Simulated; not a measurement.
Numerical settings for neutral radon, [Rn]. Method: scalar-relativistic Kohn-Sham, PBEsol, spin-polarised, spherical densities, finite nucleus; Fermi nuclear charge, rms radius 5.6915 fm; computed with a radial shooting solver on a logarithmic mesh with Libxc functionals. The defaults (mesh step 0.008 in ln r, mesh end at 40 bohr or more with all orbitals vanishing there, Anderson mixing 0.5 over 9 steps, residual threshold near 1e-9 with the energy settled to 1e-9 hartree or 1e-11 of itself, here a cap of 56 iterations) give E = -23541.342 hartree and 6p at -7.741 eV in 14 iterations. Run on one thread of a shared host, so times are rough (Arm Neoverse V1): 0.32 s of CPU time, 0.32 s wall, 14 iterations on 2440 mesh points. Changes against that run (0 stands for a change within the tolerance of the run):

setting,iterations,converged,E (mhartree),e(6p) (meV),CPU (s)
mesh step in ln r 0.08,2,no,diverged,-,0.02
mesh step in ln r 0.005,14,yes,0,0,0.48
mesh step in ln r 0.2,4,no,diverged,-,0.01
mesh end (bohr) 400,14,yes,0,0,0.31
mesh end (bohr) 5,14,yes,+116,+2.06e+03,0.28
residual threshold 1e-16,56,no,0,0,0.57
residual threshold 1e-05,10,yes,0,-0.195,0.25
mixing 2.5,16,yes,0,0,0.34
"linear mixing, mixing 1",56,no,+1.94e+06,+7.75e+03,3.9
"linear mixing, mixing 0.2",56,no,-0.0017,-0.015,1
mixing history 20,16,yes,0,0,0.34
iteration cap 5,5,no,+2.44,+147,0.14

Settings that end as converged yet miss the energy by more than 1 mhartree: mesh end (bohr) 5 (+0.116 hartree). A mesh that ends early acts as a hard wall.
